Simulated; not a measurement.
Reactions of `CB(F)[SiH3]`.

Program: an electronic-structure code. Geometries: PBE0-D4/def2-TZVP. ΔE: electronic, gas phase. CBS: MP2 limit from def2 TZ/QZ plus the TZ coupled-cluster correction, frozen cores. This one scheme is used for every species. For Se outer-core shells are correlated without core-valence functions, which leaves a few kJ/mol of doubt a bond. Scalar relativity is left out up to krypton. One conformer a species, not always the lowest.

(1) Order these by ΔE at CCSD(T)/CBS, lowest first. (An estimate is asked.)
A. `CB(F)[SiH3]` → `CBF` + `[SiH2]`
B. `CB(F)[SiH3]` + `NCF` → `FCN[SiH3]` + `CBF`
C. `CB(F)[SiH3]` + `BCl` → `CB([SiH3])BCl` + H–F
D. `CB(F)[SiH3]` + `OC(F)[SiH3]` → `FC([SiH3])O[SiH3]` + `CBF`
E. `CB(F)[SiH3]` + `N[SiH2][SeH]` → `[SiH3]N[SiH2][SeH]` + `CBF`
F. `CB(F)[SiH3]` + silanol → disiloxane + `CBF`
G. `CB(F)[SiH3]` + NH₃ → `CB(N)F` + SiH₄

Largest T1 diagnostic: 0.014, for `[SiH2]`.

Results:

(1) G (-36.6 kcal/mol), F (-31.4 kcal/mol), D (-26.1 kcal/mol), E (-19.6 kcal/mol), B (-16.0 kcal/mol), C (+33.7 kcal/mol), A (+49.9 kcal/mol).

Wall times of runs on species here (2 to 12 atoms): PBE0-D4/def2-TZVP relaxation (17 runs), 0.76 to 92 s each; PBE0-D4/def2-TZVP vibrational analysis (14 runs), 0.9 s to 2.4 min each. They ran on 2 to 4 threads of various AMD EPYC and Arm Neoverse processors (where recorded). Some hosts were shared with other jobs. The program was a development build.
